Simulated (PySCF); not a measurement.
CH5F2InS, neutral, multiplicity 1. Atoms are numbered in the order given.

```xyz
10

In     0.1020     0.4765     0.0000
F      1.1241    -0.2004    -1.5708
F      1.1241    -0.2004     1.5708
C     -1.3025     2.1002     0.0000
H     -1.9253     2.0298     0.9013
H     -1.9253     2.0298    -0.9013
H     -0.7475     3.0481     0.0000
S     -0.8166    -2.1974     0.0000
H      0.1230    -2.1470    -0.9825
H      0.1230    -2.1470     0.9825
```
Charge 0, spin multiplicity 1.

Geometry optimised at B3LYP-D3(BJ)/def2-SVP. The structure was generated by enumeration; whether it is a known compound was not checked. The def2 effective core potentials stand for the cores of In; spin–orbit coupling is left out.

Method: PBE/def2-TZVP in PySCF.

Symmetry labels are those of the subgroup Cs that the program uses (full group Cs).

List the valence orbital energies around the gap with their symmetry. (Estimate from the structure and the level; the computed values follow.)


| orbital | symmetry | energy (eV) |
|---|---|---|
| HOMO−7 | A' | -10.04 |
| HOMO−6 | A" | -8.56 |
| HOMO−5 | A' | -8.39 |
| HOMO−4 | A' | -8.29 |
| HOMO−3 | A" | -7.85 |
| HOMO−2 | A" | -7.73 |
| HOMO−1 | A' | -7.53 |
| HOMO | A' | -7.21 |
| LUMO | A' | -2.04 |
| LUMO+1 | A" | -1.07 |
| LUMO+2 | A' | -0.96 |
| LUMO+3 | A' | -0.45 |
